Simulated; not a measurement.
`[F][Al]([F])[S][AlH2]` + NH₃ → `[NH2][Al]([F])[F]` + `[AlH2][SH]` at 600 K and 1 bar (ligand exchange at the Al–S bond).

Program: an electronic-structure code. Geometries: PBE0-D4/def2-TZVP. ΔE: electronic, gas phase. CCSD(T)/CBS adds triple-zeta CCSD(T) − MP2 to the extrapolated MP2 energy (def2 sets, frozen cores). This one scheme is used for every species. One conformer a species, not always the lowest. Close contacts that the SMILES don't draw, and that count in the energies: Al···F 1.99 Å in `[F][Al]([F])[S][AlH2]`.

| species | CCSD(T)/CBS energy (Eh) | H − E (kJ/mol) | S (J/(mol·K)) |
| --- | --- | --- | --- |
| `[F][Al]([F])[S][AlH2]` | -1082.83856 | 116.5 | 432.3 |
| NH₃ | -56.50880 | 112.4 | 219.5 |
| `[NH2][Al]([F])[F]` | -497.71159 | 125.7 | 362.3 |
| `[AlH2][SH]` | -641.61836 | 94.5 | 317.9 |

H − E and S are ideal-gas, rigid-rotor, harmonic terms from PBE0-D4/def2-TZVP, for one conformer and one mirror image of each species. 1 Eh = 2625.50 kJ/mol, R = 8.31446 J/(mol·K).

Question: By hand: ΔE, ΔH, ΔS and ΔG.

Answer: ΔE = (-497.71159) + (-641.61836) − (-1082.83856) − (-56.50880) = 0.01741 Eh = 45.7 kJ/mol. Δ(H − E) = 125.7 + 94.5 − 116.5 − 112.4 = -8.7, so ΔH = 37.0 kJ/mol. ΔS = 362.3 + 317.9 − 432.3 − 219.5 = 28.4 J/(mol·K). ΔG = 37.0 − 600 × (28.4)/1000 = 20.0 kJ/mol.

Question: By hand: the equilibrium constant, and the temperature at which ΔG would vanish if ΔH and ΔS stayed fixed.

Answer: log₁₀ K = −ΔG/(RT ln 10) = -1.7. ΔG = 0 at ΔH/ΔS = 1303 K.

TΔS isn't small against ΔH here. A doubt of 5 kJ/mol in ΔE shifts log₁₀ K by 0.4 here. Other conformers and mirror images would add mixing entropy, several J/(mol·K) or more a flexible species. These are equilibria of isolated gas molecules and say nothing of rates. Largest T1 diagnostic: 0.012 (customary marks: 0.02 for closed shells, 0.045 for open ones).

Wall-clock times of runs on species here (4 to 7 atoms): PBE0-D4/def2-TZVP relaxation (4 runs), 2.4 to 48 s each; PBE0-D4/def2-TZVP vibrational analysis (4 runs), 7.5 s to 2.5 min each. They ran on 2 to 4 threads of AMD EPYC 7R13 or Arm Neoverse V1 (where recorded). Some hosts were shared with other jobs. The program was a development build.
